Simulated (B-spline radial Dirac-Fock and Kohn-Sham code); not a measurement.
Kohn-Sham estimates against Dirac-Fock for the levels of Rn⁶⁴⁺

System: the Rn⁶⁴⁺ ion, configuration [Ar] 3d4.

The density-functional columns are spherical, spin-unpolarised Dirac-Kohn-Sham results without Breit or QED terms: −ε is minus the orbital energy of the initial state and ΔSCF the difference of two total energies. The reference in the last column comes from multi-electron Dirac-Fock with separately optimised hole states, Breit and Lamb-shift corrections added in first order. All numbers are from an atomic code on a B-spline grid, in eV; a selection of levels is shown. The Kohn-Sham columns are given as differences from the reference. For the 1s level of heavy atoms much of the gap between ΔSCF and the reference is the Breit and QED part, -583.2 eV here; for other levels the error of the functional can be larger.

| level | LDA −ε − DF | LDA ΔSCF − DF | Dirac-Fock |
| --- | --- | --- | --- |
| 1s | -167.7 | +577.0 | 103204.2 |
| 2s | -205.4 | -26.7 | 22721.9 |
| 2p1/2 | -142.6 | +77.9 | 22035.4 |
| 2p3/2 | -167.7 | +18.4 | 19281.9 |
| 3s | -103.5 | -28.9 | 8640.4 |
| 3p1/2 | -68.9 | +10.7 | 8352.0 |
| 3p3/2 | -73.9 | -1.4 | 7653.5 |
| 3d | -77.1 | +6.1 | 7195.1 |

Values without a named source are computed, but for edge energies of neutral atoms, which are taken from tables.
